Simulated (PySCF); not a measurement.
Start geometry of `FC(F)(Cl)CBCl` from a GFN2-xTB structure with every atom displaced at random (by about 0.01 Å) (Å):
```
atom  x, y, z in Å
F1    -0.8795    1.6611   -0.3415
C2    -1.1070    0.3728   -0.1023
F3    -1.5290    0.3064    1.1734
Cl4   -2.4382   -0.1562   -1.1335
C5     0.1457   -0.4462   -0.3499
B6     1.3876    0.0135    0.5582
Cl7    2.8595   -0.8019    0.3652
H8    -0.0859   -1.4821   -0.1619
H9     0.3909   -0.3617   -1.3825
H10    1.3062    0.8733    1.3539
```

What comes out of this run: PySCF, PBE0-D3(BJ)/def2-SVP geometry optimisation, gas phase?

```
atom  x, y, z in Å
F1    -1.086    1.016   -1.681
C2    -1.324   -0.283   -1.460
F3    -1.738   -0.398   -0.192
Cl4   -2.671   -0.781   -2.525
C5    -0.085   -1.103   -1.697
B6     1.127   -0.704   -0.782
Cl7    2.638   -1.554   -0.983
H8    -0.321   -2.168   -1.539
H9     0.209   -1.020   -2.757
H10    1.083    0.154    0.058
```

The energy falls by 2.6 kcal/mol over 6 energy and gradient evaluations, the largest force component goes from 0.0353 to 2.1e-04 Eh/bohr, and the atoms move by 0.026 Å rms after alignment. The bond that changes most is B6–Cl7 (ends: three-coordinate boron; chlorine bonded to B), which lengthens by 0.052 Å. Bonds longer at the end by more than 0.005 Å: 6 of 9; shorter: 3. Rotational constants go from 4023, 747.3, 709.3 to 3984, 739.2, 702.7 MHz. The orientation of the end geometry is arbitrary; only internal coordinates are fixed.

The run used 121 basis functions and 37 SCF cycles in all.

No frequency check. One conformer, not necessarily the lowest.

The PBE0-D3(BJ)/def2-SVP geometry optimisation behind this (10 atoms in its input) took 37 s (wall time) on one thread of Arm Neoverse V1, with a peak memory of 0.53 GiB. The host was shared, so the time is rough.
